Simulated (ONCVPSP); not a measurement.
Building the ONCV potential for hydrogen (PBEsol, scalar-relativistic).

ONCVPSP 4.0.1 was run on this input:

```
# ATOM AND REFERENCE CONFIGURATION
# atsym  z   nc   nv     iexc    psfile
  H 1.00    0    1  -116133      upf
#
#   n    l    f
    1    0    1.00
#
# PSEUDOPOTENTIAL AND OPTIMIZATION
# lmax
    1
#
#   l,   rc,      ep,       ncon, nbas, qcut
    0    0.75    0.00    4    9   10.10
    1    0.75    0.19    4    7   10.50
#
# LOCAL POTENTIAL
# lloc, lpopt,  rc(5),   dvloc0
    4    3    0.70    0.00
#
# VANDERBILT-KLEINMAN-BYLANDER PROJECTORs
# l, nproj, debl
    0    3    0.50
    1    2    2.50
#
# MODEL CORE CHARGE
# icmod, fcfact, rcfact
    0    0.00    0.00
#
# LOG DERIVATIVE ANALYSIS
# epsh1, epsh2, depsh
   -2.00    5.00    0.02
#
# OUTPUT GRID
# rlmax, drl
    6.00    0.01
#
# TEST CONFIGURATIONS
# ncnf
    1
# nvcnf
#   n    l    f
    1
    1    0    0.50
#
```

Command:

```bash
oncvpsp.x < H.dat > H.out
```

Output (shortened: citation, most of the input echo, consistency checks and plot data are left out):

```
ONCVPSP  (Optimized Norm-Conservinng Vanderbilt PSeudopotential)
scalar-relativistic version 4.0.1

#   n    l    f        energy (Ha)
    1    0    1.00    -2.3269623E-01

Reference configufation results
  iterations    20
  all-electron total energy (Ha)   -4.49898245D-01

Begin loop to  construct optimized pseudo wave functions
and semi-local pseudopoentials for all angular momenta

   Wellstate for l =  0  n =  2
     eigenvalue =   0.2673
     asymptotic potential =   0.7673
     half-point radius =  6.0571

   Wellstate for l =  0  n =  3
     eigenvalue =   0.7673
     asymptotic potential =   1.2673
     half-point radius =  6.1128

Calculating optimized projector #   1

 for l=   0

    Fraction of norm inside rc  0.170037
    Optimizing pswf for qcut=  10.07 a_B^-1,  ecut=  50.75 Ha
    Residual kinetic energy error=  1.81D-05 Ha

    Energy error per electron        Cutoff
         Ha          eV             Ha
         0.01000     0.27211       10.47
         0.00100     0.02721       25.29
         0.00010     0.00272       39.95
         0.00001     0.00027       71.48

Calculating optimized projector #   2

 for l=   0

    Fraction of norm inside rc  0.064437
    Optimizing pswf for qcut=  10.07 a_B^-1,  ecut=  50.75 Ha
    Residual kinetic energy error=  7.69D-06 Ha

    Energy error per electron        Cutoff
         Ha          eV             Ha
         0.01000     0.27211        6.93
         0.00100     0.02721       20.15
         0.00010     0.00272       35.56
         0.00001     0.00027       49.17

Calculating optimized projector #   3

 for l=   0

    Fraction of norm inside rc  0.055613
    Optimizing pswf for qcut=  10.07 a_B^-1,  ecut=  50.75 Ha
    Residual kinetic energy error=  8.35D-06 Ha

    Energy error per electron        Cutoff
         Ha          eV             Ha
         0.01000     0.27211        7.36
         0.00100     0.02721       20.58
         0.00010     0.00272       36.19
         0.00001     0.00027       49.72

   Wellstate for l =  1  n =  2
     eigenvalue =   0.1900
     asymptotic potential =   0.6900
     half-point radius =  6.2823

   Wellstate for l =  1  n =  3
     eigenvalue =   2.6900
     asymptotic potential =   3.1900
     half-point radius =  2.3853

Calculating optimized projector #   1

 for l=   1

    Fraction of norm inside rc  0.002624
    Optimizing pswf for qcut=  10.52 a_B^-1,  ecut=  55.34 Ha
    Residual kinetic energy error=  7.99D-08 Ha

    Energy error per electron        Cutoff
         Ha          eV             Ha
         0.01000     0.27211        1.04
         0.00100     0.02721        2.87
         0.00010     0.00272        7.83
         0.00001     0.00027       18.65

Calculating optimized projector #   2

 for l=   1

    Fraction of norm inside rc  0.045329
    Optimizing pswf for qcut=  10.52 a_B^-1,  ecut=  55.34 Ha
    Residual kinetic energy error=  2.58D-06 Ha

    Energy error per electron        Cutoff
         Ha          eV             Ha
         0.01000     0.27211        6.95
         0.00100     0.02721       12.14
         0.00010     0.00272       27.80
         0.00001     0.00027       45.23

Construct Vanderbilt / Kleinmman-Bylander projectors

B matrix Hermiticity error, ll=   0
   1   2    4.2161E-06
   1   3   -9.1679E-06
   2   3    3.2444E-06

  Orthonormal projector coefficients -4.6953E+02 -6.6877E+00 -1.4966E+00

B matrix Hermiticity error, ll=   1
   1   2    3.5232E-06

  Orthonormal projector coefficients -3.3394E+00 -5.2019E-01

Pseudoatom total energy   -0.450544

Diagnostic tests using Vanderbilt-Kleinman-Bylander pseudopotentials
  1 or more projectors used as specified by nproj input data

   l    rcore       rmatch      e in        delta e   norm test  slope test

   0   0.7525286   0.7753770  -0.2326962  -0.0002043   0.9997920   1.0020977
run_diag: lschvkbbe ERROR   2   1   0  60  2.67303775E-01  1.90573397E-01
   0   0.7525286   0.7753770   0.2673038  -0.0767304   6.4044462  14.8512628
   0   0.7525286   0.7753770   0.7673038   0.0012007   1.0012573   1.0012573

   1   0.7525286   0.7753770   0.1900000  -0.0000536   1.0000532   1.0000532
   1   0.7525286   0.7753770   2.6900000  -0.0000265   1.0000773   1.0000773

 Testing for bound ghosts
   n   l    E NL Schr. Eq   E Basis Diag.   E Cutoff

   1   0       -0.232901        0.039090    786.41

 Testing for highly-localized positive-energy ghosts
       l    <radius>/rc     E Basis Diag.   E Cutoff

       0        0.352784        0.742599    786.41  WARNING - GHOST(+)

Test configuration 0

   n   l     f        eae           eps        diff
   1   0  1.0000   -0.23269623   -0.23290057   -2.04D-04

    Total energies and differences
      AE_ref= -4.49898245D-01  AE_tst= -4.49898245D-01  dif=  0.00D+00
      PS_ref= -4.50543666D-01  PS_tst= -4.50543666D-01  dif=  6.88D-15
      PSP excitation error= -6.88D-15

Test configuration 1

   n   l     f        eae           eps        diff
   1   0  0.5000   -0.45654404   -0.45795001   -1.41D-03

    Total energies and differences
      AE_ref= -4.49898245D-01  AE_tst= -2.78739186D-01  dif=  1.71D-01
      PS_ref= -4.50543666D-01  PS_tst= -2.79347943D-01  dif=  1.71D-01
      PSP excitation error= -3.67D-05
```

The run took about 2.1 s on one core of a shared server CPU.
